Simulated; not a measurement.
Reactions of CH6MoN2O, SMILES `[CH3][Mo](=[NH])(=[NH])[OH]`.

Gas-phase electronic energies from the program, PBE0-D4/def2-TZVP geometries. CCSD(T)/CBS is the MP2 limit (def2-TZVPP, def2-QZVPP) plus CCSD(T) − MP2 in def2-TZVPP, frozen cores. This one scheme is used for every species. Functionals use def2-TZVPP. def2 core potentials past Kr. For I, Mo, Zr outer-core shells are correlated without core-valence functions, which leaves a few kJ/mol of doubt a bond. One conformer a species, not always the lowest.

| reaction | ωB97X-V (eV) | HF/CBS(def2) (eV) | r2SCAN-D4 (eV) | MP2/CBS(def2) (eV) | CCSD(T)/CBS(def2) (eV) |
| --- | --- | --- | --- | --- | --- |
| `[CH3][Mo](=[NH])(=[NH])[OH]` + NH₃ → `[NH]=[Mo](=[NH])([NH2])[OH]` + CH₄ | -0.76 | -0.73 | -0.80 | -0.72 | -0.69 |
| `[CH3][Mo](=[NH])(=[NH])[OH]` + `[OH][Zr]([OH])([F])[I]` → `[CH3][Mo](=[NH])(=[NH])[F]` + `[OH][Zr]([OH])([OH])[I]` | 0.15 | 0.12 | 0.17 | 0.15 | 0.15 |
| `[CH3][Mo](=[NH])(=[NH])[OH]` + `O[SiH](Cl)O[Si](F)(F)Cl` → `[CH3][Mo](=[NH])(=[NH])[Cl]` + `O[SiH](Cl)O[Si](O)(F)F` | -0.70 | -0.86 | -0.74 | -0.98 | -0.82 |
| `[CH3][Mo](=[NH])(=[NH])[OH]` + HCl → `[NH]=[Mo](=[NH])([OH])[Cl]` + CH₄ | -1.50 | -1.55 | -1.59 | -1.67 | -1.48 |
| `[CH3][Mo](=[NH])(=[NH])[OH]` + H–F → `[CH3][Mo](=[NH])(=[NH])[F]` + H₂O | -0.39 | -0.43 | -0.39 | -0.29 | -0.32 |
| `[CH3][Mo](=[NH])(=[NH])[OH]` + H–F → `[NH]=[Mo](=[NH])([OH])[F]` + CH₄ | -1.46 | -1.48 | -1.53 | -1.21 | -1.24 |
| `[CH3][Mo](=[NH])(=[NH])[OH]` + H₂O → `[NH]=[Mo](=[NH])([OH])[OH]` + CH₄ | -1.08 | -1.06 | -1.14 | -0.94 | -0.93 |
| `[CH3][Mo](=[NH])(=[NH])[OH]` + HCl → `[CH3][Mo](=[NH])(=[NH])[Cl]` + H₂O | -0.42 | -0.49 | -0.46 | -0.76 | -0.56 |
| `[CH3][Mo](=[NH])(=[NH])[OH]` + `[OH][Al]([F])[F]` → `[NH]=[Mo](=[NH])([OH])[F]` + `[CH3][Al]([OH])[F]` | 0.33 | 0.55 | 0.30 | 0.60 | 0.56 |
| `[CH3][Mo](=[NH])(=[NH])[OH]` + `NCOC=O` → `[NH]=[Mo](=[NH])([NH2])[OH]` + `CCOC=O` | -0.80 | -0.77 | -0.83 | -0.85 | -0.81 |

Largest T1 diagnostic: 0.022, for `[NH]=[Mo](=[NH])([OH])[OH]`.

Wall-clock times of runs on species here (2 to 11 atoms): CCSD(T)/def2-QZVPP single point (5 runs), 0.75 to 10 s each on 2 threads; PBE0-D4/def2-TZVP vibrational analysis (18 runs), 0.8 s to 2.5 min each on 2 to 4 threads, plus one NVIDIA H100 GPU for one of the runs. They ran on various AMD EPYC, Arm Neoverse and Intel Xeon processors (where recorded). Some hosts and some GPUs were shared, and the program was a development build.
